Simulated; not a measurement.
Input and output for TiHMe3 (C₃H₁₀Ti).

```yaml
crystal:
  periodic: [false, false, false]
  atoms:
    - {symbol: Ti, position_ang: [0.016584, 0.002472, 0.482011]}
    - {symbol: H, position_ang: [0.043246, 0.034746, 2.195121]}
    - {symbol: C, position_ang: [1.938768, 0.068057, -0.198648]}
    - {symbol: H, position_ang: [2.543558, 0.317807, 0.694848]}
    - {symbol: H, position_ang: [2.090256, 0.845295, -0.966432]}
    - {symbol: H, position_ang: [2.262975, -0.910774, -0.591112]}
    - {symbol: C, position_ang: [-1.025329, 1.634398, -0.167700]}
    - {symbol: H, position_ang: [-1.746943, 1.872773, 0.636354]}
    - {symbol: H, position_ang: [-1.575728, 1.439645, -1.103536]}
    - {symbol: H, position_ang: [-0.346643, 2.492973, -0.309335]}
    - {symbol: C, position_ang: [-0.919502, -1.709533, -0.113936]}
    - {symbol: H, position_ang: [-1.948478, -1.499362, -0.452461]}
    - {symbol: H, position_ang: [-0.960966, -2.337042, 0.797530]}
    - {symbol: H, position_ang: [-0.371789, -2.251443, -0.902724]}
basis:
  gaussian: {orbitals: STO-3G}
hamiltonian: {xc: {name: HF}}
correlation: {method: bccd_t, electrons: outside_noble_gas}
```

```sh
$ dft run in.yaml --threads 4 --pin off --events-out ev --progress --plain --max-ram 3916MiB
```

Shortened log:

```
Functional definition: HF
592 factors; integrals over basis functions are off by at most 2.5e-4 eV
mean field evaluation 1: about -26062.1173 eV, gradient 2.4e1 eV
mean field evaluation 2: about -26062.2206 eV, gradient 2.4e1 eV
mean field evaluation 4: about -26064.2667 eV, gradient 1.6e0 eV
mean field evaluation 8: about -26064.2759 eV, gradient 2.3e-5 eV
mean field evaluation 16: about -26064.1842 eV, gradient 3.8e-2 eV
mean field -26064.27586269 eV, -957.8444709532 hartree, gradient 1.0e-6 eV, S^2 0.000000; 0 other end points of the search recorded, 0 dependent functions left out
12 core orbitals not correlated: weight in the atoms' cores, before any rotation towards them, 0.999 or more for the frozen orbitals, at most 0.000 for the correlated occupied ones
reference -26064.27586269 eV, -957.8444709532 hartree; 13, 13 occupied and 18, 18 virtual orbitals, 592 factors
second order -5.69421048 eV of doubles, -0.00000000 eV of singles
cycle   1  -6.88711006 eV  change    -1.2e0 eV  update   8.7e-2
cycle   2  -7.40330857 eV  change   -5.2e-1 eV  update   3.0e-2
cycle   3  -7.48476812 eV  change   -8.1e-2 eV  update   8.9e-3
cycle   4  -7.49093021 eV  change   -6.2e-3 eV  update   2.7e-3
cycle   5  -7.49018467 eV  change    7.5e-4 eV  update   6.9e-4
cycle   6  -7.48983948 eV  change    3.5e-4 eV  update   2.1e-4
cycle   7  -7.48966085 eV  change    1.8e-4 eV  update   8.1e-5
cycle   8  -7.48967199 eV  change   -1.1e-5 eV  update   2.1e-5
perturbative correction -0.09020676 eV, -0.0033150371 hartree
Total energy: -26071.85574144 eV, -958.1230263593 hartree
```

It took 0.4 s on 4 threads of Arm Neoverse V1 on a shared host.

Correlated methods freeze 12 core orbitals.
